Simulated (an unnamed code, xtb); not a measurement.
One start, two levels: [SiCl2]+ (intended: bonds Si1–Cl2, Si1–Cl3), positions of Si1 and Cl3 exchanged.

```xyz
3

Si     1.0668    -1.2453     0.0740
Cl    -1.3357     0.6754    -0.6739
Cl     0.2688     0.5698     0.5998
```
Charge +1, spin multiplicity 2.

With GFN2-xTB (xtb 6.7.1) the first stationary point (very flat minimum (lowest mode 16 cm⁻¹)) lies 15.7 kcal/mol below the start; it ends as a complex of ClSi + Cl (closest contact Cl2···Cl3 3.0 Å, total charge +1); point group C∞v.

Question: What does PBE0/def2-TZVP, unrestricted as run in the unnamed code give from the same start?

Answer: A different structure: the first stationary point (minimum) lies 80.2 kcal/mol below the start; the intended bonds are there; point group C2v.
Bonds (Å): Si1–Cl2 1.963, Si1–Cl3 1.963; angles (°): Cl2–Si1–Cl3 122.5. GFN2-xTB: Which piece holds the charge and spin is not read from the run.
GFN2-xTB: Distances between the pieces and their soft modes are only loosely converged.
GFN2-xTB: This xTB method has no spin polarisation; the multiplicity only sets the occupations.
PBE0: <S²> = 0.75. Bonds are judged by distance (1.2 times the sum of covalent radii, 1.32 for bridging hydrogen, 1.5 where pieces are held stiffly; atoms across a flat four-ring of two O, N, S or halogen bridges, and doubly bridged s-block atoms, are not joined).
